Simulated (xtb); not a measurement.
The xtb input:
```
$ xtb mol.xyz --gfn 1 --chrg 1 --uhf 1 --etemp 10000 --json

# file mol.xyz
3

S     -0.00036152    -0.00213359     0.10390253
H     -0.03847239     1.00861520    -0.81100328
H      0.04425671    -0.97447779    -0.85143727
```

Question: Give the partial charges in atom order at the level xtb with GFN1-xTB.

Answer: S1 0.25, H2 0.37, H3 0.37

Question: What total energy (a free energy at this electronic temperature) does GFN1-xTB give?

Answer: -4.1820 Eh
